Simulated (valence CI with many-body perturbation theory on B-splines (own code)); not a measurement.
The numbers below are computed, except where a source is named.
## Md⁸⁷⁺: magnetic and hyperfine properties of the levels

Method: valence CI with perturbative core correlation (CI+MBPT): four valence electrons over a frozen Dirac-Fock core [Ne], radial functions for each j: 11 s, 11 p, 10 d, 8 f, 5 g, 2 h, with the one-electron correlation potential Σ1, the two-electron term Σ2, the three-electron term Σ3, Breit, model QED; selected CI, second order for the rest, scaled by the run's own slope (own B-spline code, finite nucleus).

The last digits are not significant, and no measured levels were compared; by estimate large intervals hold to a few tenths of a per cent, small ones and those within an open d or f shell to about a per cent. Among the levels kept, up to 630 cm⁻¹ of a level comes from second order outside the variational space, and about a tenth of that is noise between levels of different J, which matters for small intervals.

A/g_I is the dipole constant over the nuclear g factor μ/I (μ in nuclear magnetons, uniformly magnetised nucleus), B/Q the quadrupole constant per barn. Both hold the static response of the core; the bare values leave it out. Large factors of s and p1/2 electrons are usually good to 5 to 10 %; those of open d and f shells near neutrality can be off by tens of per cent, and small factors of p3/2, d and f electrons come from cancelling terms and can be off by a factor of two or in sign, in half-filled shells by more. B is blank for J = 1/2, where it vanishes, and for nearly pure S terms. Energies count from the lowest level. Levels with J = 0 are left out.

Levels are named by their leading jj configuration (3d3/2^4 stands for four electrons in 3d with j = 3/2), which in mixed levels can hold well under half, so a name can repeat and another be missing. Letters in brackets count levels of one name in rising energy.

| Level | E (Ry) | g | A/g_I (MHz) | A/g_I bare | B/Q (MHz/b) | B/Q bare |
| --- | --- | --- | --- | --- | --- | --- |
| (3s^2 3p1/2 3p3/2) J=1 | 123.38 | 1.477 | -2260000 | -2220000 | 720000 | 713000 |
| (3s^2 3p1/2 3p3/2) J=2 | 124.28 | 1.139 | 3560000 | 3510000 | 1400000 | 1380000 |
| (3s 3p1/2^2 3p3/2) J=2 | 144.57 | 1.466 | 8340000 | 8200000 | 1370000 | 1360000 |
| (3s 3p1/2^2 3p3/2) J=1 | 146.91 | 1.025 | -5830000 | -5720000 | 589000 | 585000 |
| (3s^2 3p1/2 3d3/2) J=2 | 147.41 | 0.751 | 3460000 | 3420000 | 315000 | 320000 |
| (3s^2 3p1/2 3d3/2) J=1 | 153.26 | 0.910 | -4040000 | -3960000 | 319000 | 318000 |
| (3s 3p1/2^2 3d3/2) J=1 | 169.15 | 0.460 | -7590000 | -7440000 | 131000 | 133000 |
| (3s 3p1/2^2 3d3/2) J=2 | 170.02 | 1.085 | 8270000 | 8140000 | 257000 | 263000 |
| (3s^2 3p1/2 3d5/2) J=2 | 174.65 | 1.267 | -1820000 | -1790000 | 215000 | 217000 |
| (3s^2 3p1/2 3d5/2) J=3 | 174.93 | 1.085 | 2160000 | 2130000 | 241000 | 244000 |
| (3s 3p1/2^2 3d5/2) J=3 | 195.90 | 1.314 | 5460000 | 5380000 | 234000 | 237000 |
| (3s 3p1/2^2 3d5/2) J=2 | 197.52 | 1.031 | -5190000 | -5080000 | 192000 | 195000 |
| (3s^2 3p3/2^2) J=2 | 248.63 | 1.304 | 664000 | 658000 | 43400 | 43000 |
| (3s 3p1/2 3p3/2^2) J=2 [a] | 266.58 | 1.499 | 4490000 | 4420000 | 116000 | 115000 |
| (3s 3p1/2 3p3/2^2) J=3 | 268.78 | 1.293 | 7480000 | 7360000 | 73400 | 72900 |
| (3s 3p1/2 3p3/2^2) J=2 [b] | 270.89 | 1.102 | 1340000 | 1330000 | -8800 | -8400 |
| (3s 3p1/2 3p3/2^2) J=1 [a] | 271.27 | 1.224 | 3920000 | 3870000 | -889000 | -881000 |
| (3s 3p1/2 3p3/2^2) J=1 [b] | 273.00 | 1.308 | 7540000 | 7420000 | 834000 | 826000 |
| (3s^2 3p3/2 3d3/2) J=3 | 275.02 | 1.056 | 826000 | 825000 | 1620000 | 1610000 |
| (3s^2 3p3/2 3d3/2) J=1 | 276.37 | 1.128 | 1030000 | 1020000 | -751000 | -745000 |
| (3s^2 3p3/2 3d3/2) J=2 | 276.60 | 1.042 | -429000 | -408000 | -72000 | -71300 |
| (3s 3p1/2 3p3/2 3d3/2) J=2 [a] | 289.43 | 1.077 | 1740000 | 1720000 | -91800 | -91000 |
| (3s 3p1/2 3p3/2 3d3/2) J=1 [a] | 290.17 | 1.081 | 2590000 | 2560000 | -648000 | -645000 |
| (3s 3p1/2 3p3/2 3d3/2) J=3 [a] | 290.81 | 1.097 | 4750000 | 4680000 | 607000 | 604000 |
| (3s 3p1/2 3p3/2 3d3/2) J=4 | 292.74 | 1.117 | 5910000 | 5820000 | 1580000 | 1570000 |
| (3p1/2^2 3p3/2^2) J=2 | 292.81 | 1.248 | 4300000 | 4240000 | -68400 | -69800 |
| (3s 3p1/2 3p3/2 3d3/2) J=2 [b] | 294.05 | 0.900 | 4040000 | 3980000 | -500000 | -494000 |
| (3s 3p1/2 3p3/2 3d3/2) J=3 [b] | 295.19 | 1.122 | 3940000 | 3880000 | 1090000 | 1080000 |
| (3s 3p1/2 3p3/2 3d3/2) J=1 [b] | 295.77 | 1.399 | 1.20e+07 | 1.18e+07 | 486000 | 483000 |
| (3s 3p1/2 3p3/2 3d3/2) J=3 [c] | 296.00 | 1.028 | 1810000 | 1790000 | 1280000 | 1280000 |
| (3s 3p1/2 3p3/2 3d3/2) J=1 [c] | 296.14 | 0.981 | 1.09e+07 | 1.07e+07 | 297000 | 296000 |
| (3s 3p1/2 3p3/2 3d3/2) J=2 [c] | 296.62 | 1.240 | 1600000 | 1590000 | 766000 | 757000 |
| (3s^2 3p3/2 3d5/2) J=4 | 297.40 | 1.224 | 331000 | 333000 | 1730000 | 1720000 |
| (3s^2 3p3/2 3d5/2) J=2 | 298.60 | 1.196 | 194000 | 200000 | -942000 | -932000 |

The calculation behind this took 2.1 min (wall time) on one thread of Arm Neoverse V1. The host was shared, so the time is rough.
